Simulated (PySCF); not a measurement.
**Bonding in tetrahydrofurfuryl alcohol**

Species: tetrahydrofurfuryl alcohol, C₅H₁₀O₂.
Numbering: `[OH:1][CH2:2][C@@H:3]1[CH2:4][CH2:5][CH2:6][O:7]1` (hydrogens: H8 on O1; H9, H10 on C2; H11 on C3; H12, H13 on C4; H14, H15 on C5; H16, H17 on C6)

Cartesian coordinates in Å at the PBE0-D3(BJ)/def2-SVP level; atoms count from 1:
```xyz
17
C5H10O2 angstrom
O      2.790    0.472   -0.305
C      1.798   -0.507   -0.353
C      0.599   -0.108    0.487
C     -0.622   -1.020    0.350
C     -1.782   -0.028    0.327
C     -1.151    1.146   -0.403
O      0.182    1.188    0.056
H      2.327    1.309   -0.447
H      2.225   -1.452    0.020
H      1.448   -0.692   -1.392
H      0.921   -0.014    1.540
H     -0.690   -1.758    1.161
H     -0.575   -1.573   -0.604
H     -2.683   -0.416   -0.169
H     -2.056    0.269    1.352
H     -1.628    2.114   -0.184
H     -1.187    0.992   -1.500
```

Bond orders from the PBE0/pcSseg-1 density (PySCF). Geometry: PBE0-D3(BJ)/def2-SVP, one conformer, isolated molecule.

How far do the computed orders between heavy atoms stray from the drawn ones?

The largest departure is 0.123, at O7–C3 (drawn single, 0.877). Drawn single, order below 0.88: O7–C3 (0.877).

Give the Mayer order of every bond, beside its length.

```json
{"bond": "O1–C2", "drawn as": "single", "length (Å)": "1.394", "Mayer order": "0.967"}
{"bond": "C2–C3", "drawn as": "single", "length (Å)": "1.517", "Mayer order": "1.009"}
{"bond": "C3–C4", "drawn as": "single", "length (Å)": "1.529", "Mayer order": "0.998"}
{"bond": "C4–C5", "drawn as": "single", "length (Å)": "1.526", "Mayer order": "1.038"}
{"bond": "C5–C6", "drawn as": "single", "length (Å)": "1.520", "Mayer order": "1.030"}
{"bond": "C6–O7", "drawn as": "single", "length (Å)": "1.411", "Mayer order": "0.918"}
{"bond": "O7–C3", "drawn as": "single", "length (Å)": "1.428", "Mayer order": "0.877"}
{"bond": "O1–H8", "drawn as": "single", "length (Å)": "0.967", "Mayer order": "0.941"}
{"bond": "C2–H9", "drawn as": "single", "length (Å)": "1.103", "Mayer order": "0.944"}
{"bond": "C2–H10", "drawn as": "single", "length (Å)": "1.112", "Mayer order": "0.934"}
{"bond": "C3–H11", "drawn as": "single", "length (Å)": "1.105", "Mayer order": "0.933"}
{"bond": "C4–H12", "drawn as": "single", "length (Å)": "1.099", "Mayer order": "0.950"}
{"bond": "C4–H13", "drawn as": "single", "length (Å)": "1.103", "Mayer order": "0.946"}
{"bond": "C5–H14", "drawn as": "single", "length (Å)": "1.100", "Mayer order": "0.953"}
{"bond": "C5–H15", "drawn as": "single", "length (Å)": "1.102", "Mayer order": "0.945"}
{"bond": "C6–H16", "drawn as": "single", "length (Å)": "1.101", "Mayer order": "0.957"}
{"bond": "C6–H17", "drawn as": "single", "length (Å)": "1.108", "Mayer order": "0.945"}
```

By pair of heavy elements: C–O: lowest O7–C3 (0.877, 1.428 Å), highest O1–C2 (0.967, 1.394 Å). C–C: lowest C3–C4 (0.998, 1.529 Å), highest C4–C5 (1.038, 1.526 Å); in 1 of the 6 pairs the longer bond (by over 0.003 Å) has the higher order (by 0.02 or more).

Sum the orders of all bonds at each heavy atom with more than one neighbour and set the sums beside the valence in the SMILES.

O1 1.908 (drawn 2), C2 3.854 (drawn 4), C3 3.817 (drawn 4), C4 3.932 (drawn 4), C5 3.966 (drawn 4), C6 3.850 (drawn 4), O7 1.795 (drawn 2). Orders between atoms that aren't bonded are not in these sums.

The Mayer order sums products of elements of PS (density times overlap matrix) between the two atoms' basis functions, so it depends on the basis set.

Run time: the PBE0/pcSseg-1 NMR shielding run behind this (17 atoms in its input) took 22 s (wall time) on one thread (processor not recorded).
